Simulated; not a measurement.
Exchange energies: the exact (Fock) value of the Kohn-Sham orbitals and density-functional approximations, as 100 (|E| - |E exact|)/|E exact|, negative where the magnitude is too small. Species: Lu56+ [Ne] 3s2 3p3; Bi4+ [Xe] 4f14 5d10 6s1; Lr3+ [Rn] 5f14. Calculated with a radial shooting solver on a logarithmic mesh with Libxc functionals: non-relativistic Kohn-Sham, exchange-only B88, spin-polarised, spherical densities, point nucleus. Every spin shell is full or empty, so the densities are truly spherical. Functionals are evaluated on that one density, not self-consistently.

exact (hartree): Lu56+ -140.340; Bi4+ -365.077; Lr3+ -519.296
LDA: Lu56+ -6.90; Bi4+ -3.77; Lr3+ -3.36
PBEsol: Lu56+ -3.02; Bi4+ -1.80; Lr3+ -1.59
revPBE: Lu56+ -0.10; Bi4+ -0.28; Lr3+ -0.24
PW91: Lu56+ -0.03; Bi4+ +0.02; Lr3+ +0.06
PW86: Lu56+ +0.29; Bi4+ -0.43; Lr3+ -0.45
WC: Lu56+ -1.27; Bi4+ -0.64; Lr3+ -0.53
SOGGA: Lu56+ -3.06; Bi4+ -1.80; Lr3+ -1.60
B86b: Lu56+ +0.11; Bi4+ -0.03; Lr3+ 0.00
G96: Lu56+ +0.34; Bi4+ +0.44; Lr3+ +0.50
SCAN: Lu56+ +0.22; Bi4+ +0.03; Lr3+ +0.01
Tao-Mo: Lu56+ -0.42; Bi4+ -0.85; Lr3+ -0.80
MVS: Lu56+ -0.30; Bi4+ +0.07; Lr3+ +0.05

Run times: 3 timed runs behind this took 0.08 to 0.25 s of wall time each, on one thread (processor not recorded).
